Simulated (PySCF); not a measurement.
Several orderings of computed values.

All species are isolated and taken at one optimised geometry, non-relativistic unless stated; the electronic structure was computed with PySCF and density fitting.

The conformers computed, where there is a choice (atom-mapped SMILES and torsion angles):
- `[CH3:1][CH2:2]/[C:3]=[N:4]/[CH2:5][C:6]([F:7])([F:8])[F:9]`: C1–C2–C3–N4 -4°, C3–N4–C5–C6 -106°, N4–C5–C6–F7 -61°
- `[NH2:1][CH2:2][C:3]([F:4])([F:5])/[CH:6]=[CH:7]\[CH:8][F:9]`: N1–C2–C3–F4 59°, C2–C3–C6–C7 179°, C6–C7–C8–F9 180°, H–N1–C2–C3 60°, H–N1–C2–C3 -61°
- `[SiH2:1][CH2:2][Si@H:3]([Cl:4])[CH:5]([Cl:6])[Cl:7]`: Si1–C2–Si3–Cl4 -71°, C2–Si3–C5–Cl6 180°
- `[N:1]#[C:2][CH2:3][CH:4][CH2:5][NH2:6]`: C2–C3–C4–C5 95°, C3–C4–C5–N6 40°, H–N6–C5–C4 -173°, H–N6–C5–C4 68°
- `[CH2:1]=[CH:2][NH:3][CH:4][N:5]=[CH2:6]`: C1–C2–N3–C4 180°, C2–N3–C4–N5 180°, N3–C4–N5–C6 180°
- `[H]/[N:4]=[C:3](\[C:2]=[CH2:1])[CH2:5][NH2:6]`: C2–C3–C5–N6 180°, H–N6–C5–C3 -58°, H–N6–C5–C3 58°

The conformers of `O=CN[CH+][CH]OC(F)(F)F` [charge +1 and doublet state] aren't listed.

Question: Rank by smallest rotational constant, highest first (GFN2-xTB).
A. `[H]/N=C(\[C]=C)CN` [radical]
B. `CC/[C]=N/CC(F)(F)F` [radical]
C. `N(C=C)[CH]N=C` [radical]
D. `[SiH2]C[Si@H](Cl)C(Cl)Cl` [radical]
E. `NCC(F)(F)/C=C\[CH]F` [radical]
F. `C([CH]CN)C#N` [radical]

Answer: F (1.853 GHz), A (1.768 GHz), C (1.386 GHz), E (0.796 GHz), B (0.744 GHz), D (0.449 GHz).

Question: Rank by isotropic g value, lowest first (unrestricted B3LYP/pcH-1, mean-field spin–orbit at GFN2-xTB geometries).
A. `[H]/N=C(\[C]=C)CN` [radical]
B. `O=CN[CH+][CH]OC(F)(F)F` [radical]
C. `NCC(F)(F)/C=C\[CH]F` [radical]
D. `CC/[C]=N/CC(F)(F)F` [radical]
E. `N#CC[CH]CN` [radical]

Answer: D (2.00137), E (2.00260), A (2.00318), C (2.00341), B (2.00377).

Run times: 7 timed runs behind this (inputs of 13 to 16 atoms) took 29 s to 1.7 min of wall time each (median 82 s), on one thread of Arm Neoverse V1 or Arm Neoverse V2. The hosts were shared with other jobs.
